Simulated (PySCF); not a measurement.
C₅H₆N, charge +1, quintet, geometry from GFN2-xTB of the parent state (a higher spin typed on purpose: for a closed-shell molecule this is an excited state); PBE/STO-3G run with PySCF.

Input for PySCF:
```python
from pyscf import gto, scf, dft

mol = gto.M(
    atom='''
C     1.415049   -0.016651    0.025400
C     0.727510    1.192714    0.019921
C    -0.652788    1.179944   -0.005021
N    -1.308963    0.015402   -0.023495
C    -0.680123   -1.164260   -0.018905
C     0.699499   -1.209505    0.005694
H     2.494384   -0.029351    0.044773
H     1.256347    2.132614    0.034818
H    -1.236616    2.088810   -0.010348
H    -2.327549    0.027388   -0.041779
H    -1.284983   -2.059139   -0.034914
H     1.206275   -2.161591    0.009385
''',
    basis='sto-3g',
    charge=1,
    spin=4,
    verbose=4,
)

mf = dft.UKS(mol)
mf.xc = 'pbe'
mf.kernel()
```

Question: What does PySCF print? Leave out banner, timings and long lists.

Answer: 
```
PySCF version 2.14.0

[INPUT] verbose = 4
[INPUT] num. atoms = 12
[INPUT] num. electrons = 42
[INPUT] charge = 1
[INPUT] spin (= nelec alpha-beta = 2S) = 4
[INPUT] symmetry False subgroup None
[INPUT] Mole.unit = angstrom
[INPUT] Symbol           X                Y                Z      unit          X                Y                Z       unit  Magmom
[INPUT]  1 C      1.415049000000  -0.016651000000   0.025400000000 AA    2.674055062840  -0.031465829700   0.047999043564 Bohr   0.0
[INPUT]  2 C      0.727510000000   1.192714000000   0.019921000000 AA    1.374794652882   2.253902804934   0.037645234127 Bohr   0.0
[INPUT]  3 C     -0.652788000000   1.179944000000  -0.005021000000 AA   -1.233590537403   2.229771002324  -0.009488314871 Bohr   0.0
[INPUT]  4 N     -1.308963000000   0.015402000000  -0.023495000000 AA   -2.473581577189   0.029105561771  -0.044399115297 Bohr   0.0
[INPUT]  5 C     -0.680123000000  -1.164260000000  -0.018905000000 AA   -1.285246201018  -2.200132537786  -0.035725272385 Bohr   0.0
[INPUT]  6 C      0.699499000000  -1.209505000000   0.005694000000 AA    1.321861534407  -2.285633196292   0.010760100553 Bohr   0.0
[INPUT]  7 H      2.494384000000  -0.029351000000   0.044773000000 AA    4.713702609497  -0.055465351482   0.084608707775 Bohr   0.0
[INPUT]  8 H      1.256347000000   2.132614000000   0.034818000000 AA    2.374151747419   4.030056389413   0.065796484205 Bohr   0.0
[INPUT]  9 H     -1.236616000000   2.088810000000  -0.010348000000 AA   -2.336865561255   3.947278826253  -0.019554885937 Bohr   0.0
[INPUT] 10 H     -2.327549000000   0.027388000000  -0.041779000000 AA   -4.398430151505   0.051755819100  -0.078950867758 Bohr   0.0
[INPUT] 11 H     -1.284983000000  -2.059139000000  -0.034914000000 AA   -2.428265944722  -3.891208762411  -0.065977897913 Bohr   0.0
[INPUT] 12 H      1.206275000000  -2.161591000000   0.009385000000 AA    2.279529380910  -4.084814983325   0.017735079679 Bohr   0.0

nuclear repulsion = 217.271441624013
number of shells = 24
number of NR pGTOs = 108
number of NR cGTOs = 36
basis = sto-3g
ecp = {}

******** <class 'pyscf.dft.uks.UKS'> ********
method = UKS
initial guess = minao
damping factor = 0
level_shift factor = 0
DIIS = <class 'pyscf.scf.diis.CDIIS'>
diis_start_cycle = 1
diis_space = 8
diis_damp = 0
SCF conv_tol = 1e-09
SCF conv_tol_grad = None
SCF max_cycles = 50
direct_scf = True
direct_scf_tol = 1e-13
number electrons alpha = 23  beta = 19
XC library pyscf.dft.libxc version 7.1.2
    S. Lehtola, C. Steigemann, M. J. T. Oliveira, and M. A. L. Marques,  SoftwareX 7, 1–5 (2018)
XC functionals = pbe
    J. P. Perdew, K. Burke, and M. Ernzerhof,  Phys. Rev. Lett. 77, 3865 (1996)
    J. P. Perdew, K. Burke, and M. Ernzerhof,  Phys. Rev. Lett. 78, 1396 (1997)
    J. P. Perdew, K. Burke, and M. Ernzerhof,  Phys. Rev. Lett. 77, 3865 (1996)
    J. P. Perdew, K. Burke, and M. Ernzerhof,  Phys. Rev. Lett. 78, 1396 (1997)
radial grids:
    Treutler-Ahlrichs [JCP 102, 346 (1995); DOI:10.1063/1.469408] (M4) radial grids

becke partition: Becke, JCP 88, 2547 (1988); DOI:10.1063/1.454033
pruning grids: <function nwchem_prune>
grids dens level: 3
symmetrized grids: False
atomic radii adjust function: <function treutler_atomic_radii_adjust>
small_rho_cutoff = 0
Set gradient conv threshold to 3.16228e-05
tot grids = 143344
init E= -246.544716831382

cycle= 1 E= -244.933332993709  delta_E= 1.61  |g|= 0.105  |ddm|= 3.66

cycle= 2 E= -244.912899051165  delta_E= 0.0204  |g|= 0.201  |ddm|= 0.493

cycle= 3 E= -244.94417638552  delta_E= -0.0313  |g|= 0.0255  |ddm|= 0.376

cycle= 4 E= -244.944615651277  delta_E= -0.000439  |g|= 0.0101  |ddm|= 0.0537

cycle= 5 E= -244.944689188587  delta_E= -7.35e-05  |g|= 0.00397  |ddm|= 0.0277

cycle= 6 E= -244.944701211448  delta_E= -1.2e-05  |g|= 0.00105  |ddm|= 0.00808

cycle= 7 E= -244.944702097176  delta_E= -8.86e-07  |g|= 0.000283  |ddm|= 0.00243

cycle= 8 E= -244.944702151933  delta_E= -5.48e-08  |g|= 5.27e-05  |ddm|= 0.000524

cycle= 9 E= -244.94470215381  delta_E= -1.88e-09  |g|= 1.54e-05  |ddm|= 9.48e-05

cycle= 10 E= -244.944702153956  delta_E= -1.46e-10  |g|= 7.61e-06  |ddm|= 3.97e-05

Extra cycle  E= -244.944702153655  delta_E= 3.01e-10  |g|= 2.02e-05  |ddm|= 5.82e-05
converged SCF energy = -244.944702153655  <S^2> = 6.0053416  2S+1 = 5.0021362
```
